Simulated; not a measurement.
Values are calculated unless marked as measured or tabulated.
Species: Db2+. Configuration: [Rn] 5f14 6d1.75 7s1 6f0.25 (fractional occupations, a model configuration).

Code: a radial shooting solver on a logarithmic mesh with Libxc functionals. Model: Dirac Kohn-Sham, XLYP, spin-unpolarised, spherical densities, point nucleus; open shells are shared between the two j in proportion to 2j + 1.

Energy parts (eV):
| part | energy |
|---|---|
| total | -1082887.93 |
| kinetic | 1467100.02 |
| electron-nucleus | -2925193.42 |
| Hartree | 392113.44 |
| exchange-correlation | -16907.98 |

Orbitals (lengths in bohr, moments of r in powers of bohr; r(max) is where P^2 peaks):
| orbital | occ. | eigenvalue (eV) | r(max) | <r> | small-component weight |
|---|---|---|---|---|---|
| 1s1/2 | 2 | -161854.7 | 0.006165 | 0.01100 | 1.76e-01 |
| 2s1/2 | 2 | -31904.70 | 0.03894 | 0.04529 | 4.28e-02 |
| 2p1/2 | 2 | -30856.98 | 0.02651 | 0.03588 | 4.29e-02 |
| 2p3/2 | 4 | -23261.07 | 0.03734 | 0.04810 | 3.38e-02 |
| 3s1/2 | 2 | -8392.567 | 0.1112 | 0.1191 | 1.49e-02 |
| 3p1/2 | 2 | -7923.703 | 0.1021 | 0.1110 | 1.49e-02 |
| 3p3/2 | 4 | -6113.590 | 0.1232 | 0.1328 | 1.22e-02 |
| 3d3/2 | 4 | -5426.063 | 0.09369 | 0.1136 | 1.21e-02 |
| 3d5/2 | 6 | -5094.180 | 0.09903 | 0.1197 | 1.15e-02 |
| 4s1/2 | 2 | -2314.114 | 0.2464 | 0.2564 | 5.69e-03 |
| 4p1/2 | 2 | -2096.500 | 0.2416 | 0.2530 | 5.57e-03 |
| 4p3/2 | 4 | -1594.466 | 0.2810 | 0.2937 | 4.54e-03 |
| 4d3/2 | 4 | -1266.911 | 0.2672 | 0.2862 | 4.32e-03 |
| 4d5/2 | 6 | -1181.031 | 0.2777 | 0.2974 | 4.09e-03 |
| 4f5/2 | 6 | -749.6101 | 0.2295 | 0.2782 | 3.74e-03 |
| 4f7/2 | 8 | -725.0861 | 0.2340 | 0.2835 | 3.65e-03 |
| 5s1/2 | 2 | -568.8785 | 0.4964 | 0.5149 | 2.05e-03 |
| 5p1/2 | 2 | -476.9375 | 0.5048 | 0.5281 | 1.94e-03 |
| 5p3/2 | 4 | -341.1299 | 0.5815 | 0.6119 | 1.53e-03 |
| 5d3/2 | 4 | -210.6089 | 0.6089 | 0.6599 | 1.29e-03 |
| 5d5/2 | 6 | -190.9076 | 0.6320 | 0.6873 | 1.21e-03 |
| 6s1/2 | 2 | -102.5480 | 1.022 | 1.109 | 5.27e-04 |
| 6p1/2 | 2 | -73.5342 | 1.095 | 1.216 | 4.35e-04 |
| 6p3/2 | 4 | -50.5512 | 1.307 | 1.475 | 2.93e-04 |
| 5f5/2 | 6 | -43.6346 | 0.7160 | 0.8866 | 7.47e-04 |
| 5f7/2 | 8 | -40.2955 | 0.7311 | 0.9126 | 7.11e-04 |
| 7s1/2 | 1 | -21.6731 | 2.454 | 2.740 | 8.61e-05 |
| 6d3/2 | 0.7 | -20.6662 | 1.696 | 2.077 | 1.40e-04 |
| 6d5/2 | 1.05 | -19.1391 | 1.796 | 2.202 | 1.23e-04 |
| 6f5/2 | 0.107143 | -5.4587 | 4.993 | 5.823 | 1.30e-05 |
| 6f7/2 | 0.142857 | -5.4355 | 5.033 | 5.868 | 1.31e-05 |

The highest occupied level is 6f7/2 at -5.436 eV. The density falls to 0.001 e/bohr^3 at r = 4.18 bohr.

Cost: the run behind this took 0.28 s on one thread (processor not recorded).
